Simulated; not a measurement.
Species: At57+. Configuration: [Ar] 3d10. Calculated with a radial shooting solver on a logarithmic mesh with Libxc functionals: non-relativistic Kohn-Sham, LDA (Slater exchange, Perdew-Wang correlation), spin-unpolarised, spherical densities, point nucleus; relativity is left out, which matters for an element this heavy.

Radial electron density D(r) = 4 pi r^2 rho(r):

r (bohr)   D(r) (e/bohr)
0.0005925          1.752
0.0006627          2.165
0.0007354          2.633
0.0008225          3.246
0.00092            3.994
0.001021           4.835
0.001142           5.925
0.001277           7.244
0.001417           8.710
0.001585           10.59
0.001773           12.83
0.001983           15.49
0.0022             18.38
0.002461           22.00
0.002753           26.20
0.003055           30.65
0.003417           36.06
0.003821           42.13
0.00424            48.33
0.004743           55.55
0.005305           63.22
0.005886           70.60
0.006584           78.59
0.007364           86.34
0.008171           93.02
0.00914            99.29
0.01022            104.2
0.01134            107.4
0.01269            109.0
0.01419            108.8
0.01575            107.2
0.01761            104.5
0.0197             101.6
0.02204            99.63
0.02445            99.52
0.02735            102.1
0.03059            108.0
0.03394            116.1
0.03796            126.7
0.04246            137.3
0.04712            145.3
0.0527             149.7
0.05895            148.7
0.06541            143.1
0.07316            133.9
0.08183            124.6
0.0908             118.8
0.1016             117.5
0.1136             120.9
0.126              125.6
0.141              127.7
0.1577             122.7
0.175              109.8
0.1957             88.48
0.2189             63.66
0.2448             40.35
0.2717             23.31
0.3039             11.13
0.3399             4.485
0.3771             1.630
0.4218            0.4488
0.4718           0.09822
0.5236           0.01908
0.5856          0.002489

D(r) has 3 maxima, at r = 0.0132, 0.0544, 0.139 bohr, and minima at 0.0233, 0.0984 bohr, inside which lie 1.94, 11.68 electrons.

Cost: the calculation behind this took 0.06 s of wall time on one thread (processor not recorded).
